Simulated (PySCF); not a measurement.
The numbers are results of PBE-D3(BJ)/def2-TZVP // PBE0-D3(BJ)/def2-TZVP (PySCF), not measurements. Isolated molecules, 0 K electronic values unless said otherwise. Excitations are Tamm–Dancoff values on a coarser integration grid. The basis has no diffuse functions, so Rydberg states are missing or too high.

Reference species (SMILES): `[SiH]1C[SiH2][SiH]=1` (neutral, multiplicity 1).

| Property | Value |
|---|---|
| LUMO | -2.27 eV |
| brightest of the four lowest singlets (TDA) | 4.03 eV |

Changed species: `[SiH2]=C1[SiH2][SiH2]1`.

Problem. Give the shifts of the LUMO and brightest of the four lowest singlets (TDA).

Solution. the LUMO decreases by 0.61 eV, to -2.88 eV; the brightest of the four lowest singlets (TDA) rises by 0.42 eV, to 4.45 eV.
